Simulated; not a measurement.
Results of a calculation; reference values are marked as such.
All-electron atom: Db in [Rn] 5f14 6d1 7s2 7p2 (not the ground configuration). Code: a radial shooting solver on a logarithmic mesh with Libxc functionals. Model: scalar-relativistic Kohn-Sham, exchange-only B88, spin-polarised, spherical densities, finite nucleus; open shells are filled with parallel spins first (spin-orbit coupling, left out, can overturn this in heavy ions); Fermi nuclear charge, rms radius 5.96 fm (estimated from 0.836 A^(1/3) + 0.57 fm).

Unscreened Slater integrals over Kohn-Sham orbitals (cm^-1). They are taken over the spin-up orbitals.

F0(7p,7p): 45444
F2(7p,7p): 24462
F0(7p,6d): 55167
F2(7p,6d): 20070
G1(7p,6d): 12895
G3(7p,6d): 9320.6
F0(7p,7s): 52771
G1(7p,7s): 26433
F0(7p,5f): 59551
F2(7p,5f): 7488.5
G2(7p,5f): 1777.4
G4(7p,5f): 1581.2
F0(6d,6d): 87649
F2(6d,6d): 45457
F4(6d,6d): 29879
F0(6d,7s): 74771
G2(6d,7s): 29161
F0(6d,5f): 111730
F2(6d,5f): 31421
F4(6d,5f): 15506
G1(6d,5f): 13378
G3(6d,5f): 10816
G5(6d,5f): 8374.3
F0(7s,7s): 67797
F0(7s,5f): 86525
G3(7s,5f): 3993.9
F0(5f,5f): 221770
F2(5f,5f): 111080
F4(5f,5f): 73105
F6(5f,5f): 53928

Derived for the open shells (J is the average intra-shell exchange parameter used in DFT+U). 6d: Racah B = F2/49 - 5 F4/441 = 588.9 cm^-1, C = 35 F4/441 = 2371 cm^-1, C/B = 4.03, F4/F2 = 0.657, J = (F2 + F4)/14 = 5381 cm^-1. 7p: J = F2/5 = 4892 cm^-1.

The run behind this took 0.32 s on one thread (processor not recorded).
